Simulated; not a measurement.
`OP(O)[SeH]` + `C#CSC` → `CSC#C[SeH]` + `OPO`  (formal exchange of groups at the Se–P bond)

Gas-phase electronic energies from the program, PBE0-D4/def2-TZVP geometries. CCSD(T)/CBS adds triple-zeta CCSD(T) − MP2 to the extrapolated MP2 energy (def2 sets, frozen cores). Functionals use def2-TZVPP. B3LYP here is the variant with VWN-RPA as its local correlation; programs differ in this. For Se outer-core shells are correlated without core-valence functions, which leaves a few kJ/mol of doubt a bond. Scalar relativity is left out up to krypton. Each species was taken in one conformer, which may not be the lowest.

`OP(O)[SeH]`:

Cartesian coordinates in Å:
```
O -1.086 -0.164 -1.001
P 0.163 0.721 -0.446
O 1.233 -0.473 -0.718
Se -0.172 0.623 1.834
H -1.925 0.265 -0.807
H 2.133 -0.133 -0.687
H -0.345 -0.838 1.825
```

`C#CSC`:

Cartesian coordinates in Å:
```
C 0.807 -1.941 -0.867
C 0.301 -1.251 -0.019
S -0.407 -0.352 1.203
C -0.472 1.278 0.425
H 1.255 -2.550 -1.617
H 0.532 1.627 0.187
H -1.089 1.247 -0.472
H -0.927 1.943 1.160
```

`CSC#C[SeH]`:

Cartesian coordinates in Å:
```
C -1.418 0.768 1.152
S -0.052 1.596 0.303
C 0.778 0.310 -0.343
C 1.421 -0.581 -0.862
Se 2.487 -1.918 -1.448
H -1.037 0.102 1.925
H -2.030 0.218 0.440
H -2.012 1.560 1.611
H 1.863 -2.055 -2.778
```

`OPO`:

```xyz
6

O     0.373    1.201   -0.016
P     0.520   -0.366    0.469
O    -0.326   -1.206   -0.645
H     1.160    1.483   -0.490
H    -0.500   -0.222    1.458
H    -1.227   -0.891   -0.777
```

(1) Is it downhill or uphill in electronic energy at CCSD(T)/CBS, and by how much? (An estimate is asked.)

(2) What do these levels give: B3LYP-D4, ωB97M-V, B2PLYP, r2SCAN, PBE0, SCS-MP2/def2-TZVPP? (Best estimate.)

Largest T1 diagnostic among the species: 0.013.

## Answers

(1) Computed: Uphill: ΔE = +63.0 kJ/mol.

(2) Computed: B3LYP-D4 60.8, ωB97M-V 61.9, B2PLYP 55.4, r2SCAN 64.2, PBE0 57.4, SCS-MP2/def2-TZVPP 48.7 kJ/mol.

At CCSD(T), def2-SVP lies −16.9 kJ/mol from the extrapolated value and def2-TZVPP −10.7 kJ/mol. The D4 term adds +3.9 kJ/mol with B3LYP and +1.8 kJ/mol with PBE0; it sums over pairs of atoms, weighted by their polarisabilities, and B3LYP, whose exchange is more repulsive, gets the larger term.

Wall times of runs on species here (6 to 9 atoms): PBE0-D4/def2-TZVPP single point (4 runs), 1.1 to 3.3 s each; CCSD(T)/def2-SVP single point (4 runs), 0.7 to 7.5 s each; B97M-V/def2-TZVPP single point (4 runs), 3.2 to 9.5 s each; wB97M-V/def2-TZVPP single point (4 runs), 4 to 12 s each; CCSD(T)/def2-TZVPP single point (4 runs), 11 s to 2.9 min each; PBE0-D4/def2-TZVP vibrational analysis (4 runs), 31 s to 2.4 min each. They ran on 2 to 4 threads of various AMD EPYC, Arm Neoverse and Intel Xeon processors (where recorded). Some hosts were shared, so the times are rough. The program was a development build.
